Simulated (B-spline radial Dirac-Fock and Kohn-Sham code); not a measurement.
**X-ray scattering factor of Fm²³⁺**

System: fermium as Fm²³⁺, configuration [Xe] 4f14 5d9.

Model: Dirac-Fock densities. Program: a radial B-spline solver. f₀ is the Fourier transform of the spherical electron density, S the Waller-Hartree incoherent function, and s = sin θ/λ. The electron scattering factor follows from the Mott-Bethe formula f_e = 0.023934 Å⁻¹·(Z − f₀)/s².

| s (Å⁻¹) | f₀ | S | f_e (Å) |
| --- | --- | --- | --- |
| 0 | 77.000 | 0.000 | – |
| 0.05 | 76.786 | 0.175 | 222.239 |
| 0.1 | 76.152 | 0.687 | 57.078 |
| 0.15 | 75.118 | 1.506 | 26.468 |
| 0.2 | 73.716 | 2.580 | 15.727 |
| 0.25 | 71.990 | 3.853 | 10.726 |
| 0.3 | 69.990 | 5.265 | 7.981 |
| 0.35 | 67.773 | 6.761 | 6.297 |
| 0.4 | 65.395 | 8.297 | 5.176 |
| 0.45 | 62.914 | 9.840 | 4.383 |
| 0.5 | 60.382 | 11.370 | 3.793 |
| 0.6 | 55.355 | 14.354 | 2.968 |
| 0.7 | 50.611 | 17.235 | 2.412 |
| 0.8 | 46.325 | 20.023 | 2.007 |
| 0.9 | 42.559 | 22.711 | 1.697 |
| 1 | 39.292 | 25.269 | 1.453 |
| 1.1 | 36.453 | 27.665 | 1.257 |
| 1.2 | 33.956 | 29.875 | 1.098 |
| 1.4 | 29.687 | 33.740 | 0.859 |
| 1.6 | 26.067 | 37.002 | 0.691 |
| 1.8 | 22.951 | 39.863 | 0.569 |
| 2 | 20.333 | 42.469 | 0.477 |
| 2.5 | 15.882 | 48.246 | 0.322 |
| 3 | 13.479 | 53.110 | 0.230 |
| 3.5 | 11.812 | 56.993 | 0.172 |
| 4 | 10.276 | 59.961 | 0.134 |
| 5 | 7.584 | 64.084 | 0.088 |
| 6 | 5.884 | 66.906 | 0.063 |

f₀ starts at the number of electrons, 77, and has fallen to half at s ≈ 1.03 Å⁻¹. The sum of ⟨r²⟩ over the electrons is 11.63 bohr². For an ion f_e diverges as s goes to zero, because of the net charge.

Values without a named source are computed, but for edge energies of neutral atoms, which are taken from tables.
